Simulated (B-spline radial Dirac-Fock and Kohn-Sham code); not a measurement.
**Cl⁻: photoemission with 290 eV photons**

System: chlorine as Cl⁻ in the configuration [Ne] 3s2 3p6, inside a Watson sphere of charge +1 and radius 2.172 Å (a model of the Madelung potential; inside it an electron's potential energy is lowered by 6.6 eV).

The run's input, task.json:

```json
{"items": [{
  "Z": 17,
  "q": -1,
  "cfg": [[1, 0, 2], [2, 0, 2], [2, 1, 6], [3, 0, 2], [3, 1, 6]],
  "A": 35,
  "rrms": 3.3654,
  "watson": [1, 2.172],
  "do": ["binding", "quiet", "photo"],
  "hv": [44.6, 80, 150, 290.0, 300, 600, 1000, 1190.0, 2000.0, 2510.0, 5414.7, 12000, 22162.9, 24400.0, 33000.0, 75200.0]
}]}
```

Command: `python xray_run.py task.json out`

These are calculated numbers from a radial atomic solver; the model is a relativistic central-field model (Hartree-Slater potential of the initial state, Latter tail, multipole expansion of the photon field, Dirac-Fock thresholds). The asymmetry parameter β is from the dipole term alone. Kinetic energies are from the vacuum level.

```
subshell  electrons  binding (eV)  kinetic (eV)  σ (kb)     β
      2s          2         275.1         14.92     343  2.00
   2p1/2          2         204.5         85.50     846  1.22
   2p3/2          4         202.9         87.12    1690  1.23
      3s          2         24.59         265.4    54.8  2.00
   3p1/2          2          9.10         280.9    47.6  1.61
   3p3/2          4          8.99         281.0    94.0  1.62
```

Branching ratios of the spin-orbit partners (statistical value in brackets): 2p 1.99 (2.00), 3p 1.98 (2.00).
